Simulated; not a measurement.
Md IX, 93 electrons, occupied as [Hg] 5f(5/2: 6, 7/2: 2) 6p(1/2: 1, 3/2: 4) (not the ground configuration). Calculated with a radial shooting solver on a logarithmic mesh with Libxc functionals: Dirac Kohn-Sham, PBE, spin-unpolarised, spherical densities, finite nucleus; Fermi nuclear charge, rms radius 5.89 fm (estimated from 0.836 A^(1/3) + 0.57 fm).

Unscreened Slater integrals over Kohn-Sham orbitals (cm^-1). Large and small components are both included.

\begin{tabular}{lr}
integral & value \\ \hline
F0(5f7/2,5f7/2) & 215140 \\
F2(5f7/2,5f7/2) & 110080 \\
F4(5f7/2,5f7/2) & 73192 \\
F6(5f7/2,5f7/2) & 54258 \\
F0(5f7/2,6p3/2) & 162350 \\
F2(5f7/2,6p3/2) & 69157 \\
G2(5f7/2,6p3/2) & 35945 \\
G4(5f7/2,6p3/2) & 28549 \\
F0(5f7/2,5f5/2) & 217100 \\
F2(5f7/2,5f5/2) & 111010 \\
F4(5f7/2,5f5/2) & 73811 \\
G2(5f7/2,5f5/2) & 110800 \\
G4(5f7/2,5f5/2) & 73692 \\
G6(5f7/2,5f5/2) & 54634 \\
F0(5f7/2,6p1/2) & 178760 \\
G4(5f7/2,6p1/2) & 41106 \\
F0(6p3/2,6p3/2) & 141090 \\
F2(6p3/2,6p3/2) & 78122 \\
F0(6p3/2,5f5/2) & 163040 \\
F2(6p3/2,5f5/2) & 68417 \\
G2(6p3/2,5f5/2) & 34359 \\
G4(6p3/2,5f5/2) & 27493 \\
F0(6p3/2,6p1/2) & 149450 \\
G2(6p3/2,6p1/2) & 75657 \\
F0(5f5/2,5f5/2) & 219140 \\
F2(5f5/2,5f5/2) & 112050 \\
F4(5f5/2,5f5/2) & 74515 \\
F0(5f5/2,6p1/2) & 179710 \\
G2(5f5/2,6p1/2) & 52552 \\
F0(6p1/2,6p1/2) & 160590 \\
\end{tabular}

Timing: the calculation behind this needed 0.23 s on one thread (processor not recorded).
